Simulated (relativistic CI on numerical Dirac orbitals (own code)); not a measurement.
What each ingredient does to the levels of Mt XXVI

Base calculation: Dirac-Coulomb-Breit CI, orbitals from a KLI potential per configuration, QED by a radiative potential, unscaled Slater integrals.

Configurations in the expansion (outside the closed core [Xe] 4f14): 5d¹⁰5f⁴6s², 5d¹⁰5f⁵6s, 5d¹⁰5f⁴6s6p, 5d¹⁰5f³6s²6p, 5d¹⁰5f³6s²5g, 5d⁹5f⁵6s², 5d¹⁰5f³6s²6d, 5d¹⁰5f³6s²7s, 5d¹⁰5f³6s²7d, 5d¹⁰5f²6s²6p², 5d¹⁰5f²6s6p³, 5d¹⁰5f6s²6p³, 5d¹⁰5f6s²5g6p², 5d¹⁰5f6s²6p²6d. Double excitations out of closed p, d and f shells are left out; levels of such configurations are missing from the list, as are those of other unlisted configurations, and high levels can miss mixing partners.

The lowest level and the first level of each name with at least 55 % of one term (blank where a level has no safe partner in the second run):

```csv
Level,Base (cm⁻¹),Shift (cm⁻¹)
5d¹⁰5f⁴6s² ⁵I4,0.0,0.0
5d¹⁰5f⁴6s² ⁵I5,38280.2,-297.9
5d¹⁰5f⁴6s² ⁵F1,55250.5,+388.5
5d¹⁰5f⁵6s ⁷F°0,84962.8,
5d¹⁰5f⁴6s² ⁵D1,99541.8,+208.2
5d¹⁰5f⁴6s² ³P1,115555.4,+159.3
5d¹⁰5f⁴6s² ³M9,120840.9,-204.3
5d¹⁰5f⁴6s² ³L8,121451.2,-86.4
5d¹⁰5f⁴6s² ³I6,126689.4,+96.1
```

At this charge transitions that keep the count of f electrons are usually good to a few per cent. Terms inside the open d or f shell come out 10 to 20 % too wide with unscaled integrals. Levels that differ in their count of f electrons can be misplaced by several ten thousand cm⁻¹, since the correlation energy of f electrons is missing or only estimated; rates across such gaps can be off by orders of magnitude.

Q: One thing was changed in a second run, which moved the levels as shown. Which?
A. QED terms removed
B. Breit term removed
C. P86 correlation estimate
D. only the first configuration

A: D. Only the first configuration. With fewer configurations the levels that remain lose their mixing partners.

LS names give the leading component of a level, which can be under half, so a name can repeat, a term be missing and a line seem to break the LS rules.

Cost: of two timed runs behind this, the shorter took 0.22 s of wall time and the longer 10 s, on one thread of AMD EPYC 7R43 (Zen 3). The hosts were shared, so the times are rough.
